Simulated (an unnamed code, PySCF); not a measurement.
Ways to break one bond of C1CN1:

A. C1CN1 -> [CH]1CN1 + H atom
B. C1CN1 → C1C[N]1 + H atom

Quantity: bond dissociation energy (enthalpy at 298 K, with B3LYP-D3(BJ) rigid-rotor harmonic-oscillator terms from PySCF), kcal/mol. Structures are relaxed separately at B3LYP-D3(BJ)/def2-TZVP in the unnamed code. Correlated levels leave the core frozen unless marked. Open shells are spin-unrestricted. No spin-orbit coupling. No relativistic terms. CBS marks a two-point X^-3 extrapolation of the correlation energy; Hartree-Fock from the larger set. [CCSD(T)-MP2]/basis is that difference in the basis named.

```tsv
	BP86-D3(BJ)/def2-TZVPD (PySCF + dftd3)	B3LYP/def2-TZVPD (unnamed code)	B2PLYP/def2-TZVPD (unnamed code)	RI-MP2/CBS(cc-pVTZ,cc-pVQZ)+[CCSD(T)-MP2]/cc-pVTZ (unnamed code)
A	102.0	101.3	101.7	105.7
B	91.4	89.4	90.4	94.6
```
